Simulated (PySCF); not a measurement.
Input of a run (PBE0-D3(BJ)/def2-SVP geometry optimisation, gas phase (PySCF 2.14.0)), started from GFN2-xTB:
```
{"job": {"xc": "PBE0", "basis": "def2-SVP", "d3": "d3bj", "grid": 1, "shake": 0.01, "kind": "geom"}, "charge": 0, "multiplicity": 1}
C     -2.519240    -0.567940    -0.856380
N     -2.526040     0.330250     0.020240
Si    -1.275390     1.056010     0.945130
C      0.484740     0.431010     0.612640
C      1.534790    -0.030300     0.342140
C      2.850190    -0.540670     0.054130
H     -1.646860    -1.069450    -1.240590
H     -3.473820    -0.826360    -1.312180
H     -1.341530     2.481000     0.618850
H     -1.633500     0.750130     2.344410
H      3.318970    -0.906170     0.979800
H      3.480420     0.238230    -0.373460
H      2.753100    -1.362610    -0.659420
```

Output (energies in Eh, forces in Eh/bohr):
```
step   0  E = -500.19117592  max force = 0.107373
step   1  E = -500.19976311  max force = 0.007621
step   2  E = -500.20004732  max force = 0.006528
step   3  E = -500.20017767  max force = 0.004698
step   4  E = -500.20027987  max force = 0.001280
step   5  E = -500.20029762  max force = 0.000630
step   6  E = -500.20030685  max force = 0.000335
optimisation converged
```

Question: Summarise the run.

Answer: The energy falls by 5.7 kcal/mol over 7 energy and gradient evaluations, the largest force component goes from 0.1074 to 3.4e-04 Eh/bohr, and the atoms move by 0.158 Å rms after alignment. The bond that changes most is Si3–C4 (SiH2 silicon to alkyne carbon), which shortens by 0.065 Å. Bonds longer at the end by more than 0.005 Å: 10 of 12; shorter: 1. Among the angles that change most is C1–N2–Si3, from 132.5° to 125.2°. The energy never rose by more than 1e-6 Eh on the way. The first step brought 94 % of the lowering.

Question: What are the final bond lengths?

Answer: C1=N2 1.262 Å, N2–Si3 1.755 Å, Si3–C4 1.833 Å, C4≡C5 1.220 Å, C5–C6 1.451 Å, C1–H7 1.112 Å, C1–H8 1.106 Å, Si3–H9 1.489 Å, Si3–H10 1.489 Å, C6–H11 1.101 Å, C6–H12 1.101 Å, C6–H13 1.101 Å. Numbering counts from 1 in the input's order; the species is `CC#C[SiH2]N=C`.

The run used 123 basis functions and 50 SCF cycles in all. Hardware: Arm Neoverse V2, one thread, shared host with 96 logical CPUs at a one-minute load of 64. Cost: 39 s, 0.51 GiB resident at most.

Stationary, but not proved a minimum. One conformer, not necessarily the lowest.

The values belong to the conformer `[CH2:1]=[N:2][SiH2:3][C:4]#[C:5][CH3:6]`: C1–N2–Si3–C4 0°.
